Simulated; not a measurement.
The numbers below are computed, except where a source is named.
Ionisation ladder of thallium, from Tl to Tl21+. Each ion is in the ground configuration listed by NIST, and IE = E(next ion) - E(this ion). Code: a radial shooting solver on a logarithmic mesh with Libxc functionals. Model: non-relativistic Kohn-Sham, LDA (Slater exchange, Perdew-Wang correlation), spin-unpolarised, spherical densities, point nucleus; relativity is left out, which matters for an element this heavy.

species,configuration,E (hartree),"IE, Delta-SCF (eV)",<r> HOMO (bohr),"IE, NIST (eV)",kind,error (eV)
Tl,[Hg] 6p1,-18956.9236,5.553,3.81,6.108,exp.,-0.555
Tl+,[Hg],-18956.7195,18.249,2.67,20.428,exp.,-2.180
Tl2+,[Xe] 4f14 5d10 6s1,-18956.0489,26.634,2.52,29.852,exp.,-3.218
Tl3+,[Xe] 4f14 5d10,-18955.0701,53.247,1.33,51.14,exp.,+2.107
Tl4+,[Xe] 4f14 5d9,-18953.1133,69.023,1.28,62.6,exp.,+6.423
Tl5+,[Xe] 4f14 5d8,-18950.5768,85.623,1.25,80,theory,+5.623
Tl6+,[Xe] 4f14 5d7,-18947.4302,102.96,1.22,98,theory,+5.1
Tl7+,[Xe] 4f14 5d6,-18943.6463,120.98,1.19,116,theory,+5.0
Tl8+,[Xe] 4f14 5d5,-18939.2004,139.62,1.16,135,theory,+4.6
Tl9+,[Xe] 4f14 5d4,-18934.0694,158.85,1.14,158,theory,+0.8
Tl10+,[Xe] 4f14 5d3,-18928.2319,178.62,1.12,177,theory,+1.6
Tl11+,[Xe] 4f14 5d2,-18921.6678,198.90,1.10,198,theory,+0.9
Tl12+,[Xe] 4f14 5d1,-18914.3584,219.67,1.08,218,semi-emp.,+1.4
Tl13+,[Xe] 4f14,-18906.2857,304.89,0.953,307,semi-emp.,-2.0
Tl14+,[Kr] 4d10 4f14 5s2 5p5,-18895.0810,328.65,0.942,340,theory,-11.3
Tl15+,[Kr] 4d10 4f14 5s2 5p4,-18883.0033,352.75,0.932,366,theory,-13.3
Tl16+,[Kr] 4d10 4f14 5s2 5p3,-18870.0400,377.15,0.922,392,theory,-14.8
Tl17+,[Kr] 4d10 4f14 5s2 5p2,-18856.1800,401.83,0.912,439,theory,-37.2
Tl18+,[Kr] 4d10 4f14 5s2 5p1,-18841.4131,426.72,0.902,467,theory,-40.3
Tl19+,[Kr] 4d10 4f14 5s2,-18825.7313,570.86,0.862,520,theory,+50.9
Tl20+,[Kr] 4d10 4f13 5s2,-18804.7525,523.10,0.849,570,theory,-46.9
Tl21+,[Kr] 4d10 4f13 5s1,-18785.5290,549.40,0.841,600,theory,-50.6

Reference values: NIST Atomic Spectra Database (exp. = measured, semi-emp. = semi-empirical, theory = theoretical value adopted there). Errors are taken from the NIST values before rounding. The ionisation energy per charge of the ion left behind rises most, in proportion, at Tl+ ([Hg]), from 5.553 to 9.124 eV. Against the entries that are not theoretical the mean signed error is -2.3 % and the largest -10.8 %. Relativity is left out here, which matters for elements this heavy. Spin polarisation and multiplet splitting are left out, so open shells lie too high by an amount that depends on their filling. Where the value falls from one ion to the next, the NIST configurations are not the lowest of this model.

Beside tabulated values, note that spin-unpolarised runs miss the spin-polarisation part of the exchange energy of open shells.

Cost: 23 timed runs behind this took 0.08 to 0.13 s of wall time each (median 0.11 s), on one thread (processor not recorded).
